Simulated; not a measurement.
## Which is lower?

Two relaxed structures of C2H5NSi, closed shell (PBE0-D4/def2-TZVP; forces vanish, vibrations not checked).

A:

C1  (-0.850, 1.798, 0.058)
N2  (0.257, -0.577, -0.028)
Si3  (-1.040, 0.434, -1.017)
C4  (0.665, -1.763, -0.247)
H5  (-1.426, 2.708, -0.097)
H6  (-0.190, 1.872, 0.923)
H7  (0.668, -0.100, 0.771)
H8  (0.249, -2.305, -1.092)
H9  (1.409, -2.241, 0.383)
(Å)

B:

```tsv
atom	x (Å)	y (Å)	z (Å)
C1	-0.9415	1.8295	0.0359
N2	-0.7602	0.6597	-0.4028
Si3	0.4391	-0.4096	0.2170
C4	0.6446	-1.9724	-0.4042
H5	-1.7212	2.4631	-0.3997
H6	-0.3592	2.2858	0.8519
H7	1.2625	0.1448	1.3221
H8	0.0348	-2.3608	-1.2108
H9	1.4011	-2.6400	-0.0093
```

Basis: def2-TZVPP; cores frozen in the correlated methods. B3LYP uses VWN-RPA correlation.

Q: Which structure is lower at CCSD(T), and by how much? (An estimate is asked for; the value comes from the calculation.)

A: The calculation gives: B, by 0.531 eV (electronic energy, against the other). By their contacts, A is C₂H₅NSi ([CH2][NH][Si][CH2]) and B is C₂H₅NSi (C=N[SiH]=C).

All methods give the same order:

```tsv
method	E(B) − E(A) (eV)
PBE-D4	-0.421
r2SCAN-D4	-0.574
PBE0-D4	-0.528
B3LYP-D4	-0.553
wB97M-V	-0.563
HF	-0.790
MP2	-0.621
CCSD	-0.576
CCSD(T)	-0.531
```

The T1 diagnostic stays at or below 0.020. The restricted Hartree–Fock reference is unstable towards an unrestricted one at one or more of these structures.

Labels in which every atom is bracketed show which atoms are joined, not bond orders.

For scale, one of the runs: CCSD(T)/def2-TZVPP, 205 basis functions, launched by `dft run in.yaml --threads 2 --pin off --events-out ev --progress --plain --max-ram 4352MiB`. Hardware: 2 CPU threads of an Arm Neoverse V1, shared host. Wall time 80 s; peak host memory 2.6 GiB.
